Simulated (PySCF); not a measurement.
Intended: H$_{4}$F$_{2}$GaNO (SMILES N.[OH][Ga]([F])[F]), singlet, at a GFN2-xTB geometry (such geometries of metal compounds can be far from the true shape), PySCF with CAMB3LYP/6-31G.

Input for PySCF:
```python
from pyscf import gto, scf, dft

mol = gto.Mole()
mol.atom = '''
    Ga   -0.14780787    0.04875302    0.14018101
    F     0.11832420    1.77164986    0.14014475
    F     0.51624682   -0.81343056    1.50367946
    O    -1.54839818   -0.59129730   -0.65557762
    H    -2.40231716   -0.64302335   -0.23325591
    N     1.29608081   -0.45130077   -1.29338381
    H     1.88043169   -1.21866567   -0.96545575
    H     1.88830294    0.35285387   -1.49630891
    H     0.81910702   -0.73699855   -2.14670126
'''
mol.basis = '6-31g'
mol.verbose = 4
mol.build()

mf = dft.RKS(mol)
mf.xc = 'camb3lyp'
mf.omega = 0
mf.kernel()
```

Output, abridged:

```
PySCF version 2.14.0

[INPUT] verbose = 4
[INPUT] num. atoms = 9
[INPUT] num. electrons = 68
[INPUT] charge = 0
[INPUT] spin (= nelec alpha-beta = 2S) = 0
[INPUT] symmetry False subgroup None
[INPUT] Mole.unit = angstrom
[INPUT] Symbol           X                Y                Z      unit          X                Y                Z       unit  Magmom
[INPUT]  1 Ga    -0.147807870000   0.048753020000   0.140181010000 AA   -0.279316393355   0.092129855545   0.264903716765 Bohr   0.0
[INPUT]  2 F      0.118324200000   1.771649860000   0.140144750000 AA    0.223600331908   3.347933024024   0.264835195296 Bohr   0.0
[INPUT]  3 F      0.516246820000  -0.813430560000   1.503679460000 AA    0.975565102478  -1.537160979752   2.841542358534 Bohr   0.0
[INPUT]  4 O     -1.548398180000  -0.591297300000  -0.655577620000 AA   -2.926048491975  -1.117389955195  -1.238862155194 Bohr   0.0
[INPUT]  5 H     -2.402317160000  -0.643023350000  -0.233255910000 AA   -4.539721496743  -1.215138023200  -0.440789786836 Bohr   0.0
[INPUT]  6 N      1.296080810000  -0.451300770000  -1.293383810000 AA    2.449237766204  -0.852834855105  -2.444141174846 Bohr   0.0
[INPUT]  7 H      1.880431690000  -1.218665670000  -0.965455750000 AA    3.553500890053  -2.302944353710  -1.824446952887 Bohr   0.0
[INPUT]  8 H      1.888302940000   0.352853870000  -1.496308910000 AA    3.568375396811   0.666797176293  -2.827614037646 Bohr   0.0
[INPUT]  9 H      0.819107020000  -0.736998550000  -2.146701260000 AA    1.547887934509  -1.392725413702  -4.056677452659 Bohr   0.0

nuclear repulsion = 431.475898787741
number of shells = 39
number of NR pGTOs = 194
number of NR cGTOs = 71
basis = 6-31g
ecp = {}

******** <class 'pyscf.dft.rks.RKS'> ********
method = RKS
initial guess = minao
damping factor = 0
level_shift factor = 0
DIIS = <class 'pyscf.scf.diis.CDIIS'>
diis_start_cycle = 1
diis_space = 8
diis_damp = 0
SCF conv_tol = 1e-09
SCF conv_tol_grad = None
SCF max_cycles = 50
direct_scf = True
direct_scf_tol = 1e-13
XC library pyscf.dft.libxc version 7.1.2
    S. Lehtola, C. Steigemann, M. J. T. Oliveira, and M. A. L. Marques,  SoftwareX 7, 1–5 (2018)
XC functionals = camb3lyp
    T. Yanai, D. P. Tew, and N. C. Handy,  Chem. Phys. Lett. 393, 51 (2004)
radial grids:
    Treutler-Ahlrichs [JCP 102, 346 (1995); DOI:10.1063/1.469408] (M4) radial grids

becke partition: Becke, JCP 88, 2547 (1988); DOI:10.1063/1.454033
pruning grids: <function nwchem_prune>
grids dens level: 3
symmetrized grids: False
atomic radii adjust function: <function treutler_atomic_radii_adjust>
small_rho_cutoff = 0
Set gradient conv threshold to 3.16228e-05
Initial guess from minao.
tot grids = 116648
init E= -2301.1479649449
  HOMO = -0.626271639763944  LUMO = -0.229834787776423  gap/eV = 10.78760
cycle= 1 E= -2301.74652753019  delta_E= -0.599  |g|= 1.74  |ddm|= 2.98
  HOMO = -0.317557664777444  LUMO = 0.022437672688671  gap/eV = 9.25174
cycle= 2 E= -2301.96569197737  delta_E= -0.219  |g|=  1.3  |ddm|= 1.84
  HOMO = -0.55069011570999  LUMO = -0.0129850054194938  gap/eV = 14.63170
cycle= 3 E= -2302.23928552383  delta_E= -0.274  |g|= 0.101  |ddm|= 0.822
  HOMO = -0.534614590792363  LUMO = -0.0124833553351928  gap/eV = 14.20791
cycle= 4 E= -2302.24071747333  delta_E= -0.00143  |g|= 0.0264  |ddm|= 0.072
  HOMO = -0.540167910238685  LUMO = -0.0118094877565413  gap/eV = 14.37736
cycle= 5 E= -2302.24085616096  delta_E= -0.000139  |g|= 0.00417  |ddm|= 0.0234
  HOMO = -0.5390812122718  LUMO = -0.0116891126107368  gap/eV = 14.35107
cycle= 6 E= -2302.24086136221  delta_E= -5.2e-06  |g|= 0.00225  |ddm|= 0.00528
  HOMO = -0.539648566875987  LUMO = -0.01170207426676  gap/eV = 14.36616
cycle= 7 E= -2302.24086269646  delta_E= -1.33e-06  |g|= 0.000282  |ddm|= 0.00244
  HOMO = -0.539650112400349  LUMO = -0.0117173964661461  gap/eV = 14.36578
cycle= 8 E= -2302.24086273182  delta_E= -3.54e-08  |g|= 7.32e-05  |ddm|= 0.000508
  HOMO = -0.539653842429031  LUMO = -0.0117190916330925  gap/eV = 14.36584
cycle= 9 E= -2302.24086273305  delta_E= -1.24e-09  |g|= 1.94e-05  |ddm|= 6.97e-05
  HOMO = -0.53965135841157  LUMO = -0.0117176466263191  gap/eV = 14.36581
cycle= 10 E= -2302.24086273316  delta_E= -1.08e-10  |g|= 2.08e-06  |ddm|= 2.44e-05
  HOMO = -0.539650811502014  LUMO = -0.0117176231497593  gap/eV = 14.36579
Extra cycle  E= -2302.24086273317  delta_E= -5.46e-12  |g|= 8.4e-07  |ddm|= 3.62e-06
converged SCF energy = -2302.24086273317
```

### Question
Diagnose this run.

### Answer
mf.omega = 0 was set on a range-separated functional. The run ends without an error, but with the wrong result: -2302.24086 Eh against -2256.69848 Eh for the correct input (-45.54 Eh). Mend: drop the line.
```diff
 mf.xc = 'camb3lyp'
-mf.omega = 0
 mf.kernel()
```
